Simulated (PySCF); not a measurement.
Isomers of C7H11N, mass 109.089 u with the commonest isotopes. Method: PBE0/def2-SVPD in PySCF (dipole) on a GFN2-xTB geometry, gas phase. One conformer each, none proved a minimum here; rigid rotors.

Problem. Order these by dipole moment, smallest first.
A. `[H]/[N:2]=[CH:3]\[C@:4]12[CH2:5][CH2:6][C@H:7]([CH2:8]1)[CH2:9]2` with N2–C3–C4–C5 119°
B. `CC(C)(C)/C=C\C#N`
C. `[CH2:1]=[N:2][C@@:3]12[CH2:4][CH2:5][CH2:6][C@@H:7]1[CH2:8]2` with C1–N2–C3–C4 8°, N2–C3–C4–C5 160°, C3–C4–C5–C6 -28°, C4–C5–C6–C7 29°, C5–C6–C7–C8 47°
D. `[CH:1]#[C:2][C@H:3]1[CH2:4][C@H:5]([NH:6][CH3:7])[CH2:8]1` with C4–C5–N6–C7 180°, C2–C3–C4–C5 105°, C3–C4–C5–N6 128°, C4–C5–C8–C3 -11°, C2–C3–C8–C5 -104°

Solution. D (1.22 D), C (1.48 D), A (2.81 D), B (4.03 D).

Problem. Order these by radius of gyration √(Σ m r²/M), smallest first.
A. `[CH2:1]=[N:2][C@@:3]12[CH2:4][CH2:5][CH2:6][C@@H:7]1[CH2:8]2` with C1–N2–C3–C4 8°, N2–C3–C4–C5 160°, C3–C4–C5–C6 -28°, C4–C5–C6–C7 29°, C5–C6–C7–C8 47°
B. `CC(C)(C)/C=C\C#N`
C. `[CH:1]#[C:2][C@H:3]1[CH2:4][C@H:5]([NH:6][CH3:7])[CH2:8]1` with C4–C5–N6–C7 180°, C2–C3–C4–C5 105°, C3–C4–C5–N6 128°, C4–C5–C8–C3 -11°, C2–C3–C8–C5 -104°
D. `[H]/[N:2]=[CH:3]\[C@:4]12[CH2:5][CH2:6][C@H:7]([CH2:8]1)[CH2:9]2` with N2–C3–C4–C5 119°
E. `[CH2:1]=[CH:2]/[CH:3]=[C:4](/[CH:5]=[CH2:6])[CH2:7][NH2:8]` with C1–C2–C3–C4 178°, C3–C4–C5–C6 170°, C3–C4–C7–N8 -106°, C4–C7–N8–H 177° and 58°

Solution. D (1.841 Å), A (1.865 Å), B (2.026 Å), C (2.214 Å), E (2.245 Å).

Problem. Order these by rotational constant B, smallest first.
A. `[CH2:1]=[CH:2]/[CH:3]=[C:4](/[CH:5]=[CH2:6])[CH2:7][NH2:8]` with C1–C2–C3–C4 178°, C3–C4–C5–C6 170°, C3–C4–C7–N8 -106°, C4–C7–N8–H 177° and 58°
B. `CC(C)(C)/C=C\C#N`
C. `[CH2:1]=[N:2][C@@:3]12[CH2:4][CH2:5][CH2:6][C@@H:7]1[CH2:8]2` with C1–N2–C3–C4 8°, N2–C3–C4–C5 160°, C3–C4–C5–C6 -28°, C4–C5–C6–C7 29°, C5–C6–C7–C8 47°
D. `[N:1]#[C:2][CH:3]1[CH2:4][CH2:5][CH2:6][CH2:7][CH2:8]1` with C2–C3–C4–C5 66°, C3–C4–C5–C6 57°, C4–C5–C6–C7 -58°, C5–C6–C7–C8 58°
E. `[H]/[N:2]=[CH:3]\[C@:4]12[CH2:5][CH2:6][C@H:7]([CH2:8]1)[CH2:9]2` with N2–C3–C4–C5 119°
F. `[CH:1]#[C:2][C@H:3]1[CH2:4][C@H:5]([NH:6][CH3:7])[CH2:8]1` with C4–C5–N6–C7 180°, C2–C3–C4–C5 105°, C3–C4–C5–N6 128°, C4–C5–C8–C3 -11°, C2–C3–C8–C5 -104°

Solution. F (1053 MHz), A (1200 MHz), B (1393 MHz), E (1685 MHz), C (1759 MHz), D (1816 MHz).

```csv
SMILES,point group,Ia (u·Å²),Ib (u·Å²),Ic (u·Å²),κ,μa (D),μb (D),μc (D)
C#C[C@H]1C[C@H](NC)C1,C1,86.13,479.87,503.75,-0.98,1.01,0.18,0.67
CC(C)(C)/C=C\C#N,–,139.80,362.88,392.51,-0.91,3.34,2.26,0.00
C=C/C=C(/C=C)CN,C1,143.11,421.16,535.18,-0.80,0.81,1.00,0.22
[H]/N=C\[C@]12CC[C@H](C1)C2,C1,117.57,299.92,322.26,-0.91,2.80,0.22,0.04
C=N[C@@]12CCC[C@@H]1C2,C1,127.67,287.28,343.69,-0.77,0.75,1.26,0.21
N#CC1CCCCC1,Cs,166.20,278.37,314.57,-0.71,3.21,0.00,2.47
```

Timing: 6 timed runs behind this (TDDFT PBE0/def2-SVPD; inputs of 19 atoms) took 27 s to 1.7 min of wall time each (median 60 s), on one thread of various AMD EPYC and Intel Xeon processors (where recorded). Some hosts were shared with other jobs, which can slow a run.
